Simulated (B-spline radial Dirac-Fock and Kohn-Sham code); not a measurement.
Fr⁷⁺: photoemission with Cr Kα (5414.7 eV) photons

System: the Fr⁷⁺ ion, configuration [Xe] 4f14 5d10 6s2.

Model: independent-particle photoionisation in a Dirac-Hartree-Slater potential with a Latter tail, all multipoles, thresholds from Dirac-Fock ΔSCF. Program: a radial B-spline solver. The asymmetry parameter β is from the dipole term alone. Kinetic energies are from the vacuum level.

```
  subshell  electrons  binding (eV)  kinetic (eV)  σ (kb)     β
   M1 (3s)          2        4748.4         666.3    12.8  1.81
M2 (3p1/2)          2        4415.9         998.8    19.1  1.33
M3 (3p3/2)          4        3757.3        1657.4    44.0  1.45
M4 (3d3/2)          4        3225.7        2189.0    52.5  1.17
M5 (3d5/2)          6        3090.5        2324.2       ?     ?
   N1 (4s)          2        1249.9        4164.8    4.31  1.86
N2 (4p1/2)          2        1102.4        4312.3    5.55  1.69
N3 (4p3/2)          4         934.3        4480.4    11.3  1.73
N4 (4d3/2)          4         696.5        4718.2    9.66  1.41
N5 (4d5/2)          6         665.2        4749.5    12.9  1.33
N6 (4f5/2)          6         351.8        5062.9    2.74  0.97
N7 (4f7/2)          8         344.4        5070.3    3.37  0.94
   O1 (5s)          2         328.4        5086.3    1.08  1.87
O2 (5p1/2)          2         271.9        5142.8    1.26  1.71
O3 (5p3/2)          4         236.0        5178.7    2.46  1.76
O4 (5d3/2)          4         151.2        5263.5    1.62  1.43
O5 (5d5/2)          6         146.1        5268.6    2.15  1.33
   P1 (6s)          2         105.7        5309.0   0.252  1.87
```

**Question.** What are σ and β for M5 (3d5/2)?

**Answer.** σ = 70.6 kb, the largest of all subshells and 27 % of the total, and β = 1.20.

Values without a named source are computed, but for edge energies of neutral atoms, which are taken from tables.
